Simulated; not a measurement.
Born–Oppenheimer molecular dynamics of ClGaH₆Si (9 atoms, charge 0, multiplicity 1). It starts at the highest image of a converged band, a first-order saddle point between two minima.

Computed with RKS BLYP/def2-SVP.

```yaml
ensemble: NVE (velocity Verlet)
time_step: 0.5 fs
steps_asked: 200
starting_velocities_drawn_for: 100 K
seed: 4996
```

Frames 1 fs apart, positions in Å, forces in eV/Å.

Velocities at 25.0 fs (Å/ps):

```
Ga -0.15 -1.58 -0.60
Cl 0.84 1.49 2.29
H -8.38 10.81 3.10
H -6.81 15.46 -2.77
Si -0.24 1.28 -2.38
H 14.07 -14.40 7.77
H -2.74 -7.11 7.28
H -4.14 3.38 -0.40
H -4.55 13.33 12.50
```

```xyz
9
Properties=species:S:1:pos:R:3:forces:R:3 time_fs=25.0 energy_less_start_eV=-0.021 T=124
Ga -0.124 -0.296 -0.027 0.05 -0.42 -0.20
Cl 0.340 0.574 2.399 0.06 0.39 0.39
H 1.132 0.227 -0.827 -0.02 -0.02 0.06
H -1.629 0.094 -0.252 -0.07 0.04 0.01
Si 0.126 -2.667 0.937 0.31 -0.44 -0.35
H 0.017 -3.369 -0.402 -0.27 -0.01 0.04
H 1.462 -3.225 1.400 -0.10 0.36 0.11
H -0.902 -3.230 1.893 -0.02 0.15 -0.18
H 0.311 -0.741 1.976 0.05 -0.05 0.13
9
Properties=species:S:1:pos:R:3:forces:R:3 time_fs=26.0 energy_less_start_eV=-0.021 T=123
Ga -0.124 -0.298 -0.028 -0.13 -0.41 -0.22
Cl 0.341 0.575 2.402 0.07 0.52 0.44
H 1.124 0.238 -0.824 0.04 -0.01 0.02
H -1.636 0.110 -0.255 0.06 0.00 0.04
Si 0.126 -2.666 0.935 0.32 -0.48 -0.30
H 0.030 -3.384 -0.394 -0.29 -0.01 0.00
H 1.458 -3.230 1.407 -0.12 0.40 0.10
H -0.906 -3.226 1.892 0.00 0.17 -0.20
H 0.307 -0.728 1.989 0.05 -0.18 0.12
9
Properties=species:S:1:pos:R:3:forces:R:3 time_fs=27.0 energy_less_start_eV=-0.021 T=123
Ga -0.125 -0.299 -0.029 -0.30 -0.40 -0.23
Cl 0.342 0.577 2.404 0.07 0.65 0.49
H 1.116 0.248 -0.820 0.09 0.01 -0.01
H -1.643 0.125 -0.257 0.18 -0.05 0.06
Si 0.126 -2.664 0.932 0.31 -0.50 -0.28
H 0.040 -3.398 -0.386 -0.30 -0.02 -0.04
H 1.454 -3.232 1.416 -0.12 0.43 0.11
H -0.911 -3.220 1.889 0.01 0.17 -0.20
H 0.303 -0.717 2.003 0.06 -0.30 0.11
9
Properties=species:S:1:pos:R:3:forces:R:3 time_fs=28.0 energy_less_start_eV=-0.023 T=126
Ga -0.125 -0.301 -0.029 -0.43 -0.38 -0.24
Cl 0.343 0.579 2.407 0.07 0.75 0.52
H 1.108 0.259 -0.817 0.14 0.03 -0.04
H -1.647 0.140 -0.259 0.27 -0.09 0.08
Si 0.126 -2.664 0.929 0.29 -0.49 -0.28
H 0.047 -3.413 -0.378 -0.30 -0.02 -0.07
H 1.449 -3.229 1.426 -0.09 0.43 0.11
H -0.915 -3.213 1.884 -0.01 0.17 -0.19
H 0.300 -0.708 2.019 0.06 -0.39 0.10
9
Properties=species:S:1:pos:R:3:forces:R:3 time_fs=29.0 energy_less_start_eV=-0.030 T=133
Ga -0.125 -0.303 -0.030 -0.51 -0.36 -0.24
Cl 0.344 0.581 2.409 0.07 0.79 0.53
H 1.103 0.270 -0.814 0.16 0.03 -0.05
H -1.649 0.154 -0.260 0.33 -0.12 0.09
Si 0.126 -2.663 0.927 0.25 -0.47 -0.32
H 0.051 -3.428 -0.371 -0.29 -0.02 -0.08
H 1.442 -3.222 1.437 -0.04 0.42 0.12
H -0.919 -3.204 1.877 -0.03 0.15 -0.15
H 0.297 -0.703 2.035 0.06 -0.43 0.10
9
Properties=species:S:1:pos:R:3:forces:R:3 time_fs=30.0 energy_less_start_eV=-0.043 T=147
Ga -0.126 -0.305 -0.031 -0.53 -0.34 -0.24
Cl 0.344 0.583 2.412 0.07 0.76 0.52
H 1.098 0.282 -0.811 0.17 0.03 -0.06
H -1.649 0.168 -0.260 0.35 -0.14 0.10
Si 0.127 -2.662 0.924 0.20 -0.43 -0.38
H 0.052 -3.443 -0.365 -0.27 -0.01 -0.08
H 1.436 -3.212 1.449 0.02 0.39 0.14
H -0.924 -3.193 1.869 -0.07 0.13 -0.10
H 0.295 -0.703 2.052 0.06 -0.40 0.10
9
Properties=species:S:1:pos:R:3:forces:R:3 time_fs=31.0 energy_less_start_eV=-0.060 T=166
Ga -0.126 -0.307 -0.032 -0.49 -0.31 -0.24
Cl 0.345 0.585 2.415 0.06 0.66 0.49
H 1.095 0.293 -0.809 0.16 0.01 -0.05
H -1.644 0.179 -0.259 0.33 -0.15 0.10
Si 0.127 -2.662 0.921 0.14 -0.38 -0.45
H 0.051 -3.458 -0.359 -0.25 0.01 -0.06
H 1.429 -3.197 1.463 0.08 0.35 0.15
H -0.929 -3.182 1.859 -0.11 0.11 -0.05
H 0.294 -0.706 2.071 0.06 -0.29 0.12
9
Properties=species:S:1:pos:R:3:forces:R:3 time_fs=32.0 energy_less_start_eV=-0.080 T=188
Ga -0.126 -0.309 -0.032 -0.40 -0.28 -0.23
Cl 0.346 0.588 2.418 0.06 0.50 0.44
H 1.094 0.305 -0.807 0.14 -0.01 -0.03
H -1.637 0.190 -0.258 0.28 -0.15 0.09
Si 0.127 -2.662 0.918 0.09 -0.34 -0.53
H 0.048 -3.474 -0.355 -0.21 0.03 -0.04
H 1.423 -3.180 1.477 0.14 0.30 0.16
H -0.935 -3.169 1.849 -0.14 0.08 0.00
H 0.293 -0.712 2.090 0.06 -0.13 0.14
9
Properties=species:S:1:pos:R:3:forces:R:3 time_fs=33.0 energy_less_start_eV=-0.099 T=209
Ga -0.127 -0.311 -0.033 -0.27 -0.26 -0.23
Cl 0.347 0.591 2.422 0.05 0.31 0.39
H 1.095 0.317 -0.806 0.10 -0.04 0.00
H -1.627 0.198 -0.255 0.19 -0.14 0.08
Si 0.128 -2.662 0.914 0.03 -0.29 -0.59
H 0.042 -3.488 -0.350 -0.17 0.05 0.00
H 1.419 -3.159 1.494 0.18 0.26 0.15
H -0.943 -3.156 1.840 -0.16 0.06 0.05
H 0.292 -0.719 2.110 0.06 0.05 0.16
9
Properties=species:S:1:pos:R:3:forces:R:3 time_fs=34.0 energy_less_start_eV=-0.117 T=229
Ga -0.128 -0.313 -0.034 -0.10 -0.25 -0.23
Cl 0.348 0.594 2.425 0.04 0.13 0.35
H 1.096 0.328 -0.805 0.05 -0.08 0.03
H -1.615 0.206 -0.252 0.07 -0.11 0.06
Si 0.128 -2.662 0.911 -0.03 -0.26 -0.63
H 0.035 -3.503 -0.346 -0.12 0.07 0.03
H 1.416 -3.136 1.512 0.19 0.22 0.14
H -0.952 -3.142 1.831 -0.16 0.05 0.08
H 0.293 -0.725 2.133 0.06 0.23 0.18
9
Properties=species:S:1:pos:R:3:forces:R:3 time_fs=35.0 energy_less_start_eV=-0.132 T=246
Ga -0.128 -0.315 -0.035 0.07 -0.25 -0.23
Cl 0.349 0.597 2.429 0.03 -0.01 0.32
H 1.097 0.338 -0.803 0.01 -0.11 0.06
H -1.602 0.212 -0.248 -0.06 -0.07 0.04
Si 0.128 -2.662 0.907 -0.08 -0.22 -0.64
H 0.026 -3.516 -0.341 -0.07 0.07 0.06
H 1.415 -3.111 1.531 0.16 0.18 0.11
H -0.962 -3.127 1.822 -0.14 0.04 0.10
H 0.293 -0.730 2.156 0.07 0.37 0.19
9
Properties=species:S:1:pos:R:3:forces:R:3 time_fs=36.0 energy_less_start_eV=-0.145 T=261
Ga -0.129 -0.317 -0.036 0.25 -0.26 -0.23
Cl 0.350 0.600 2.432 0.03 -0.10 0.30
H 1.099 0.347 -0.801 -0.03 -0.14 0.08
H -1.590 0.218 -0.244 -0.19 -0.02 0.02
Si 0.129 -2.662 0.903 -0.12 -0.19 -0.61
H 0.018 -3.529 -0.336 -0.01 0.07 0.08
H 1.416 -3.084 1.551 0.11 0.15 0.07
H -0.974 -3.112 1.814 -0.10 0.04 0.10
H 0.295 -0.731 2.182 0.07 0.45 0.20
```

Of the whole run (100 fs, mean temperature of the second half 365 K): The conserved energy stayed within 0.022 meV per atom of its start (net change 0.0033 meV per atom), so the integration is sound. The kinetic energy rose, since the run started high on the potential surface and went downhill. It ends in pieces (ClH + GaH5Si), so much of that is their flight and rotation, not heat. A run of 0.1 ps of so small a system gives no equilibrium averages. The orbitals stay closed-shell, which can raise the energy where a bond breaks towards radicals; this wasn't checked here.

The run took 3.9 min on 2 threads of Intel(R) Xeon(R) Platinum 8488C (Sapphire Rapids), on a shared host, peak memory 0.16 GiB.
